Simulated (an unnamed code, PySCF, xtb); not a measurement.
Reaction R1 → P1, each structure at its B3LYP-D3(BJ)/def2-TZVP stationary point, reached from a drawn start; harmonic modes at that level show minima.
R1, H8O2SiSn (SMILES O.[SiH3][O][SnH3]) (charge 0, multiplicity 1, Z-matrix in Å and degrees):
```
O
Si 1 1.6373
H 2 1.4816 1 108.27
H 2 1.4854 3 109.04 1 121.41
H 2 1.4857 3 108.98 4 117.44
Sn 1 2.0052 2 133.06 3 179.91
H 6 1.6980 1 106.71 2 -112.35
H 6 1.7007 7 116.23 1 117.87
H 6 1.7166 7 112.19 8 130.08
H 1 1.9347 2 133.60 3 10.17
O 10 0.9718 1 140.26 2 172.43
H 11 0.9622 10 105.85 1 117.34
```
P1, H8O2SiSn (SMILES O[SiH3].[OH][SnH3]) (charge 0, multiplicity 1):
```xyz
12

O      0.091    -1.553     0.655
Sn    -1.863    -1.139     0.440
H      0.305    -2.491     0.641
H     -1.935     0.506     0.856
H     -2.680    -2.162     1.542
H     -2.286    -1.479    -1.177
Si     1.516     1.757    -0.481
O      0.933     0.342    -1.077
H      1.518     2.725    -1.599
H      2.897     1.621     0.049
H      0.665     2.289     0.616
H      0.839    -0.415    -0.464
```

| level | reaction energy (kcal/mol) |
|---|---|
| GFN1-xTB | 3.18 |
| GFN2-xTB | -0.84 |
| HF/def2-SVPD | 4.38 |
| HF/def2-TZVPPD | 3.50 |
| HF/def2-QZVPPD | 3.71 |
| SVWN5/def2-TZVPPD | 1.51 |
| PBE/def2-TZVPPD | 1.48 |
| PBE-D3(BJ)/def2-TZVPPD | 1.83 |
| PBE-D4/def2-TZVPPD | 1.91 |
| BLYP/def2-TZVPPD | 1.19 |
| BLYP-D3(BJ)/def2-TZVPPD | 2.09 |
| BLYP-D4/def2-TZVPPD | 2.06 |
| revPBE/def2-TZVPPD | 1.30 |
| revPBE-D4/def2-TZVPPD | 2.01 |
| r2SCAN-D3(BJ)/def2-TZVPPD | 2.69 |
| r2SCAN-D4/def2-TZVPPD | 2.66 |
| B97M-V/def2-TZVPPD | 3.31 |
| B3LYP/def2-TZVPPD | 1.78 |
| B3LYP-D3(BJ)/def2-TZVPPD | 2.60 |
| B3LYP-D4/def2-TZVPPD | 2.51 |
| PBE0/def2-TZVPPD | 2.16 |
| PBE0-D3(BJ)/def2-TZVPPD | 2.53 |
| PBE0-D4/def2-TZVPPD | 2.51 |
| BHLYP/def2-TZVPPD | 2.58 |
| BHLYP-D3(BJ)/def2-TZVPPD | 3.55 |
| BHLYP-D4/def2-TZVPPD | 3.49 |
| CAM-B3LYP/def2-TZVPPD | 2.02 |
| CAM-B3LYP-D3(BJ)/def2-TZVPPD | 2.47 |
| CAM-B3LYP-D4/def2-TZVPPD | 2.39 |
| wB97X-V/def2-TZVPPD | 2.93 |
| B2PLYP/def2-TZVPPD | 2.57 |
| B2PLYP-D3(BJ)/def2-TZVPPD | 3.13 |
| B2PLYP-D4/def2-TZVPPD | 2.83 |
| MP2/def2-SVPD | 4.30 |
| MP2/def2-QZVPPD | 3.80 |
| SCS-MP2/def2-SVPD | 4.33 |
| SCS-MP2/def2-TZVPPD | 3.74 |
| CCSD/def2-SVPD | 4.42 |
| CCSD(T)/def2-SVPD | 4.37 |
| CCSD(T)/def2-TZVPPD | 3.75 |

P less R. No zero-point or thermal terms; no spin–orbit coupling. One arrangement of each flexible species, with no search for the lowest. No counterpoise correction.

Correlated levels freeze the cores. In cc and def2 sets filled d and f shells under p-block atoms count as core.

Programs: unnamed code; PySCF for the D3/D4 terms; xtb for the GFN methods. Each number belongs to the level named beside it. Elements past Kr take the def2 small-core potentials, without spin–orbit coupling.
